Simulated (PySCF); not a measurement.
## Computed structure and properties of Sm(NC)2

System: Sm(NC)2 (singlet in the valence; each metal's 4f electrons, 6 of them, lie in its core potential, out of spins and levels); start: template (C2v). Method: PySCF 2.14.0, RKS PBE0, Sm lcecp-0-SVP with ECP52, N def2-SVP, C def2-SVP; non-relativistic Hamiltonian with scalar-relativistic core potentials where named; density fitting; no spin-orbit coupling.

Input of the relaxation:

```python
mol = gto.M(atom='''
Sm     0.00000     0.00000    -0.32001
N      2.30680    -0.00000     0.71239
C      3.38390    -0.00000     1.19439
N     -2.30680     0.00000     0.71239
C     -3.38390     0.00000     1.19439''',
    basis={'Sm': 'lcecp-0-SVP', 'N': 'def2-SVP', 'C': 'def2-SVP'},
    ecp={'Sm': 'lcecp-0-SVP'},
    charge=0, spin=0)
mf = dft.RKS(mol, xc='PBE0')
mf.grids.atom_grid = (50, 194)  # f atoms: unpruned, at least (60, 302)
mf = mf.density_fit()  # fitting sets: Sm AutoAux, N def2-universal-JKFIT, C def2-universal-JKFIT
mf.conv_tol = 1e-08; mf.max_cycle = 55
mf.kernel(dm0)  # dm0: converged density of the start geometry
# quasi-Newton relaxation in Cartesian coordinates to a largest gradient under 0.00045 Eh/bohr, steps kept in the point group
```

Run from Python with OMP_NUM_THREADS=2; the lines above give its settings. Where DIIS fails, smearing, a level shift and second-order steps follow.
It took 2.6 min on 2 threads of Arm Neoverse V2, on a shared host, from the converged density of the start.

Course of the relaxation:

```json
{"step": "0", "energy above end (eV)": "0.2680", "largest force component within the symmetry (eV/Å)": "1.294"}
{"step": "1", "energy above end (eV)": "0.1551", "largest force component within the symmetry (eV/Å)": "0.653"}
{"step": "2", "energy above end (eV)": "0.0950", "largest force component within the symmetry (eV/Å)": "0.638"}
{"step": "3", "energy above end (eV)": "0.0824", "largest force component within the symmetry (eV/Å)": "0.076"}
{"step": "4", "energy above end (eV)": "0.0819", "largest force component within the symmetry (eV/Å)": "0.049"}
{"step": "5", "energy above end (eV)": "0.0803", "largest force component within the symmetry (eV/Å)": "0.076"}
{"step": "6", "energy above end (eV)": "0.0768", "largest force component within the symmetry (eV/Å)": "0.091"}
{"step": "7", "energy above end (eV)": "0.0755", "largest force component within the symmetry (eV/Å)": "0.183"}
{"step": "51", "energy above end (eV)": "0.0011", "largest force component within the symmetry (eV/Å)": "0.099"}
{"step": "52", "energy above end (eV)": "0.0010", "largest force component within the symmetry (eV/Å)": "0.255"}
{"step": "53", "energy above end (eV)": "0.0004", "largest force component within the symmetry (eV/Å)": "0.023"}
{"step": "54", "energy above end (eV)": "0.0003", "largest force component within the symmetry (eV/Å)": "0.025"}
{"step": "55", "energy above end (eV)": "0.0001", "largest force component within the symmetry (eV/Å)": "0.073"}
{"step": "56", "energy above end (eV)": "0.0000", "largest force component within the symmetry (eV/Å)": "0.019"}
```
(The steps between are left out.)

Relaxed geometry (C2v):

```xyz
5

Sm    0.0000    0.0000    0.3914
N     2.2822    0.0000    1.3045
C     2.8047    0.0000    0.2466
N    -2.2822    0.0000    1.3045
C    -2.8047    0.0000    0.2466
```

| contact | Å |
| --- | --- |
| Sm1–N2 (NC) | 2.458 |
| Sm1–N4 (NC) | 2.458 |

On the finer grid (75, 302):

- HOMO: not given (4f levels lie in the core)
- LUMO: not given (4f levels lie in the core)
- Dipole about the centre of mass: 2.22 D
- Set of Mulliken populations of Sm1 outside the core potential: s 2.26, p 6.22, d 0.54, f 0.02
- D3(BJ) dispersion energy (not in the energies): -0.098 eV

| atom | Mulliken (e) | Löwdin (e) | spin (e) |
| --- | --- | --- | --- |
| Sm1 | 0.96 | 0.76 | 0.00 |
| N2 | -0.32 | -0.21 | 0.00 |
| C3 | -0.16 | -0.17 | 0.00 |
| N4 | -0.32 | -0.21 | 0.00 |
| C5 | -0.16 | -0.17 | 0.00 |

The 4f levels lie in the core potential and are missing. Their spin isn't counted.

On the grid (50, 194), as all that follows. Harmonic modes: a minimum within the noise of the softest modes; lowest 16 cm⁻¹ (negative: unstable), highest 2160 cm⁻¹, zero-point energy 0.330 eV.

Taking off one NC (charge -1, singlet; the rest: singlet) in vacuum, both parts rigid, costs 7.32 eV; the small basis without counterpoise inflates it. Most of it is the attraction of opposite charges; other ways to part are cheaper, and one spin state was tried for the rest.

Rigid scan of NC along the line from its metal:

(distance to N2 (Å), energy (eV)): (2.16, 0.556), (2.26, 0.217), (2.36, 0.048), (2.46, 0.000), (2.56, 0.037), (2.66, 0.131), (2.86, 0.423), (3.16, 0.964), (3.56, 1.683), (4.06, 2.457)

One start shape was tried, so this needn't be the lowest isomer.

An lcecp potential fixes the number of 4f electrons, so in runs with it no electron can move into or out of that shell.
